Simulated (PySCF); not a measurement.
C2H6Se. Atoms are numbered in the order given.

```xyz
9

C      1.4637     0.0000     0.8255
Se     0.0000     0.0000    -0.4777
C     -1.4637     0.0000     0.8255
H      1.4253     0.9075     1.4588
H      2.4092     0.0000     0.2506
H      1.4253    -0.9075     1.4588
H     -1.4253     0.9075     1.4588
H     -2.4092     0.0000     0.2506
H     -1.4253    -0.9075     1.4588
```

Geometry: PBE-D3(BJ)/def2-SVP.

Level of theory: PBE/def2-TZVPD (PySCF).

Mulliken values depend strongly on the basis, most of all with diffuse functions as here. ESP charges are fitted to the potential on shells at 1.4 to 2.0 van der Waals radii. Atomic charges (e):

```tsv
atom	Mulliken	meta-Löwdin	IAO	ESP fit
C1	-0.59	-0.44	-0.54	[?]
Se2	-0.03	0.11	0.14	[?]
C3	-0.59	-0.44	-0.54	[?]
H4	0.21	0.12	0.15	[?]
H5	0.18	0.14	0.17	[?]
H6	0.21	0.12	0.15	[?]
H7	0.21	0.12	0.15	[?]
H8	0.18	0.14	0.17	[?]
H9	0.21	0.12	0.15	[?]
```

Problem. Some entries are withheld; supply them. (Estimate from the structure and the level; the computed values follow.)

Solution. 
- C1, ESP fit: -0.69
- Se2, ESP fit: -0.02
- C3, ESP fit: -0.69
- H4, ESP fit: 0.23
- H5, ESP fit: 0.24
- H6, ESP fit: 0.23
- H7, ESP fit: 0.23
- H8, ESP fit: 0.24
- H9, ESP fit: 0.23
